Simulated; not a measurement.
Reactions of BFH$_{4}$SeSi, SMILES `FB([SiH3])[SeH]`.

Program: an electronic-structure code. Geometries: PBE0-D4/def2-TZVP. ΔE: electronic, gas phase. CCSD(T)/CBS is the MP2 limit (def2-TZVPP, def2-QZVPP) plus CCSD(T) − MP2 in def2-TZVPP, frozen cores. This one scheme is used for every species. Functionals use def2-TZVPP. Elements past krypton have def2 core potentials. For Ga, Ge, In, Se outer-core shells are correlated without core-valence functions, which leaves a few kJ/mol of doubt a bond. Scalar relativity is left out up to krypton. Each species was taken in one conformer, which may not be the lowest.

```tsv
reaction	CCSD(T)/CBS(def2) (kJ/mol)
`FB([SiH3])[SeH]` + `C=[N][Al]([NH2])[OH]` → `NB(F)[SeH]` + `C=[N][Al]([OH])[SiH3]`	?
`FB([SiH3])[SeH]` + `CNC(N)[SiH3]` → `NC([SiH3])[SeH]` + `CNB(F)[SiH3]`	?
`FB([SiH3])[SeH]` + `CC(Cl)CCl` → `FB(Cl)[SeH]` + `CC([SiH3])CCl`	-136
`FB([SiH3])[SeH]` + `C#CBO` → `OBB(F)[SiH3]` + `C#C[SeH]`	210
`FB([SiH3])[SeH]` + `[SiH3][GaH][SH]` → `[SiH3][S][GaH][SiH3]` + `FB[SeH]`	-80
`FB([SiH3])[SeH]` + H–F → `FB(F)[SiH3]` + H₂Se	?
`FB([SiH3])[SeH]` + `C[O][GeH]([OH])[Cl]` → `C[O][GeH]([Cl])[SeH]` + `OB(F)[SiH3]`	-92
`FB([SiH3])[SeH]` + `F[SiH](F)F` → `FB[SiH3]` + `F[Si](F)(F)[SeH]`	31
`FB([SiH3])[SeH]` + `[CH3][In]([NH2])[OH]` → `[CH3][In]([NH2])[O][SiH3]` + `FB[SeH]`	-131
`FB([SiH3])[SeH]` + `C1=NCC1` → `[SeH]C1CC=N1` + `FB[SiH3]`	120
```

Task: Fill in the missing values. (An estimate is asked.)

Result: Computed: `FB([SiH3])[SeH]` + `C=[N][Al]([NH2])[OH]` → `NB(F)[SeH]` + `C=[N][Al]([OH])[SiH3]`: -58.1 kJ/mol; `FB([SiH3])[SeH]` + `CNC(N)[SiH3]` → `NC([SiH3])[SeH]` + `CNB(F)[SiH3]`: -74.7 kJ/mol; `FB([SiH3])[SeH]` + H–F → `FB(F)[SiH3]` + H₂Se: -78.3 kJ/mol.

Largest T1 diagnostic: 0.015, for `OBB(F)[SiH3]`.

Wall times of runs on species here (2 to 15 atoms): PBE0-D4/def2-TZVPP single point (29 runs), 0.15 to 8.5 s each on 2 to 4 threads, plus one NVIDIA H100 GPU for one of the runs; PBE0-D4/def2-TZVP vibrational analysis (20 runs), 1.2 s to 3.1 min each on 2 to 4 threads, plus one NVIDIA H100 GPU for one of the runs. They ran on various AMD EPYC, Arm Neoverse and Intel Xeon processors (where recorded). Some hosts and some GPUs were shared, so the times are rough. The program was a development build.
